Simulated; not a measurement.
Reactions of `[BH2][AlH][O][SiH2]C`.

Calculated with an electronic-structure code (gas phase, PBE0-D4/def2-TZVP geometries, no zero-point term in ΔE). CCSD(T)/CBS is the MP2 limit (def2-TZVPP, def2-QZVPP) plus CCSD(T) − MP2 in def2-TZVPP, frozen cores. This one scheme is used for every species. Functionals use def2-TZVPP. Triplets are unrestricted, without spin–orbit coupling. Scalar relativity is left out up to krypton. One conformer a species, not always the lowest.

```csv
reaction,ωB97M-V (eV)
`[BH2][AlH][O][SiH2]C` → `BCO[SiH2][AlH2]`,2.54
`[BH2][AlH][O][SiH2]C` + `[SH][Zn][Cl]` → `C[S][Zn][Cl]` + `[BH2][AlH][O][SiH3]`,0.78
`[BH2][AlH][O][SiH2]C` + `CN[SiH3]` → `[BH2][AlH][N](C)[SiH3]` + `C[SiH2]O`,0.65
`[BH2][AlH][O][SiH2]C` + `O[SiH3]` → `CO[SiH3]` + `[BH2][AlH][O][SiH3]`,1.06
`[BH2][AlH][O][SiH2]C` → `[BH2][AlH][O][SiH3]` + `[CH2]` (triplet),5.05
`[BH2][AlH][O][SiH2]C` → `[BH2][AlH][O]C` + `[SiH2]`,4.63
`[BH2][AlH][O][SiH2]C` + H₂ → `[BH2][AlH2]` + `C[SiH2]O`,1.49
`[BH2][AlH][O][SiH2]C` + H₂ → `[BH2][AlH][O][SiH3]` + CH₄,-0.20
`[BH2][AlH][O][SiH2]C` + `[NH2][AlH2]` → `C[SiH2][NH][AlH2]` + `[BH2][AlH][OH]`,0.59
`[BH2][AlH][O][SiH2]C` + CH₄ → `[CH3][AlH][O][SiH2]C` + BH₃,-0.29
```

**Question.** Give the CCSD(T)/CBS values in the same order. (Estimate.)

**Answer.** The program gave: 2.60, 0.76, 0.64, 1.08, 5.01, 4.72, 1.53, -0.20, 0.59, -0.24 eV.

Largest T1 diagnostic: 0.014, for `[SiH2]`.

Wall-clock times of runs on species here (2 to 14 atoms): PBE0-D4/def2-TZVPP single point (21 runs), 0.05 to 5.5 s each; CCSD(T)/def2-TZVPP single point (19 runs), 0.1 s to 15 min each. They ran on 2 to 4 threads of various AMD EPYC, Arm Neoverse and Intel Xeon processors (where recorded). Some hosts were shared with other jobs. The program was a development build.
